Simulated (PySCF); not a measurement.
## Computed structure and properties of [Y(mal)]2+

System: [Y(mal)]2+ (singlet); start: template (C2v). Method: PySCF 2.14.0, RKS PBE0, Y def2-SVP with ECP28, O def2-SVP, C def2-SVP, H def2-SVP; non-relativistic Hamiltonian with scalar-relativistic core potentials where named; density fitting; no spin-orbit coupling.

Input of the relaxation:

```python
mol = gto.M(atom='''
Y      0.00000     0.00000    -1.24116
O      1.40000    -0.00000     0.70824
O     -1.40000     0.00000     0.70824
C      1.24000    -0.00000     1.96824
C     -1.24000     0.00000     1.96824
C      0.00000     0.00000     2.62824
H      2.17000    -0.00000     2.56824
H     -2.17000     0.00000     2.56824
H      0.00000     0.00000     3.70824''',
    basis={'Y': 'def2-SVP', 'O': 'def2-SVP', 'C': 'def2-SVP', 'H': 'def2-SVP'},
    ecp={'Y': 'def2-SVP'},
    charge=2, spin=0)
mf = dft.RKS(mol, xc='PBE0')
mf.grids.atom_grid = (50, 194)
mf = mf.density_fit()  # fitting sets: Y def2-universal-JKFIT, O def2-universal-JKFIT, C def2-universal-JKFIT, H def2-universal-JKFIT
mf.conv_tol = 1e-08; mf.max_cycle = 55
mf.kernel(dm0)  # dm0: converged density of the start geometry
# quasi-Newton relaxation in Cartesian coordinates to a largest gradient under 0.00045 Eh/bohr, steps kept in the point group
```

Run from Python with OMP_NUM_THREADS=2; the lines above give its settings. Where DIIS fails, smearing, a level shift and second-order steps follow.
It took 34 s on 2 threads of Intel(R) Xeon(R) Platinum 8488C (Sapphire Rapids), on a shared host, from the converged density of the start.

Course of the relaxation:

| step | energy above end (eV) | largest force component within the symmetry (eV/Å) |
| --- | --- | --- |
| 0 | 1.8323 | 5.858 |
| 1 | 0.8833 | 5.105 |
| 2 | 0.1348 | 2.443 |
| 3 | 0.0286 | 1.122 |
| 4 | 0.0016 | 0.174 |
| 5 | 0.0001 | 0.044 |
| 6 | 0.0000 | 0.022 |
| 7 | 0.0000 | 0.001 |

Relaxed geometry (C2v):

```xyz
9

Y     0.0000    0.0000   -0.9050
O     1.2969    0.0000    0.6452
O    -1.2969    0.0000    0.6452
C     1.2164    0.0000    1.9456
C    -1.2164    0.0000    1.9456
C     0.0000    0.0000    2.6231
H     2.1764    0.0000    2.4845
H    -2.1764    0.0000    2.4845
H     0.0000    0.0000    3.7160
```

```tsv
contact	Å
Y1–O2 (mal)	2.021
```

On the finer grid (75, 302):

```
HOMO                                                         : -17.03 eV
LUMO                                                         : -12.52 eV
Dipole about the centre of mass                              : 3.12 D
Set of Mulliken populations of Y1 outside the core potential : s 2.10, p 6.11, d 0.93, f 0.11
D3(BJ) dispersion energy (not in the energies)               : -0.198 eV
```

```json
{"atom": "Y1", "Mulliken (e)": "1.75", "Löwdin (e)": "1.33", "spin (e)": "0.00"}
{"atom": "O2", "Mulliken (e)": "-0.37", "Löwdin (e)": "-0.05", "spin (e)": "0.00"}
{"atom": "O3", "Mulliken (e)": "-0.37", "Löwdin (e)": "-0.05", "spin (e)": "0.00"}
{"atom": "C4", "Mulliken (e)": "0.31", "Löwdin (e)": "0.27", "spin (e)": "0.00"}
{"atom": "C5", "Mulliken (e)": "0.31", "Löwdin (e)": "0.27", "spin (e)": "0.00"}
{"atom": "C6", "Mulliken (e)": "-0.13", "Löwdin (e)": "-0.07", "spin (e)": "0.00"}
{"atom": "H7", "Mulliken (e)": "0.17", "Löwdin (e)": "0.09", "spin (e)": "0.00"}
{"atom": "H8", "Mulliken (e)": "0.17", "Löwdin (e)": "0.09", "spin (e)": "0.00"}
{"atom": "H9", "Mulliken (e)": "0.16", "Löwdin (e)": "0.10", "spin (e)": "0.00"}
```

On the grid (50, 194), as all that follows. Harmonic modes: a minimum; lowest 167 cm⁻¹ (negative: unstable), highest 3244 cm⁻¹, zero-point energy 1.580 eV.

Taking off one mal (charge -1, singlet; the rest: singlet) in vacuum, both parts rigid, costs 27.18 eV; the small basis without counterpoise inflates it. Most of it is the attraction of opposite charges; other ways to part are cheaper, and one spin state was tried for the rest.

Rigid scan of mal along the line from its metal:

```json
{"distance to the donors' midpoint (Å)": "1.25", "energy (eV)": "1.739"}
{"distance to the donors' midpoint (Å)": "1.35", "energy (eV)": "0.716"}
{"distance to the donors' midpoint (Å)": "1.45", "energy (eV)": "0.165"}
{"distance to the donors' midpoint (Å)": "1.55", "energy (eV)": "0.000"}
{"distance to the donors' midpoint (Å)": "1.65", "energy (eV)": "0.137"}
{"distance to the donors' midpoint (Å)": "1.75", "energy (eV)": "0.495"}
{"distance to the donors' midpoint (Å)": "1.95", "energy (eV)": "1.611"}
```

One start shape was tried, so this needn't be the lowest isomer.
